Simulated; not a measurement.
Input (CCSD(T)/6-31G*):

Input:
```yaml
crystal:
  periodic: [false, false, false]
  atoms:
    - {symbol: Se, position_ang: [-0.00000000, -0.00000000, -0.04223725]}
    - {symbol: H, position_ang: [0.00000000, 0.00000000, 1.43606650]}
basis:
  gaussian:
    orbitals: 6-31G*
total_charge: -1
magnetization: {spin_polarized: false}
correlation: {method: ccsd_t, electrons: outside_noble_gas}
```

End of the output:

```
WARN dft: RAYON_NUM_THREADS=1 ignored (pool sized by the plan → 1); use --threads N
Functional definition: HF
integrals: 0.01 GiB planned
362 factors; integrals over basis functions are off by at most 7.7e-4 eV
mean field: 0.08 GiB planned
mean field evaluation 1: about -65310.6185 eV, gradient 1.3e1 eV
mean field evaluation 2: about -65310.6390 eV, gradient 1.3e1 eV
mean field evaluation 4: about -65311.1233 eV, gradient 1.1e0 eV
mean field evaluation 8: about -65311.1292 eV, gradient 3.1e-5 eV
mean field evaluation 16: about -65311.1283 eV, gradient 4.1e-1 eV
mean field -65311.12921054 eV, -2400.1397290141 hartree, gradient 2.9e-6 eV, S^2 0.000000; 0 other end points of the search recorded, 0 dependent functions left out
14 core orbitals not correlated
reference -65311.12921054 eV, -2400.1397290141 hartree; 4, 4 occupied and 19, 19 virtual orbitals, 362 factors
second order -3.05873783 eV of doubles, -0.00000000 eV of singles
coupled cluster: 0.05 GiB planned
cycle   1  -3.39567155 eV  change   -3.4e-1 eV  update   4.2e-2
cycle   2  -3.49937819 eV  change   -1.0e-1 eV  update   1.4e-2
cycle   3  -3.50601890 eV  change   -6.6e-3 eV  update   2.7e-3
cycle   4  -3.50583507 eV  change    1.8e-4 eV  update   5.0e-4
cycle   5  -3.50572206 eV  change    1.1e-4 eV  update   1.1e-4
cycle   6  -3.50572055 eV  change    1.5e-6 eV  update   2.3e-5
cycle   7  -3.50572382 eV  change   -3.3e-6 eV  update   5.3e-6
perturbative correction -0.06129025 eV, -0.0022523753 hartree
Total energy: -65314.69622461 eV, -2400.2708143634 hartree
```
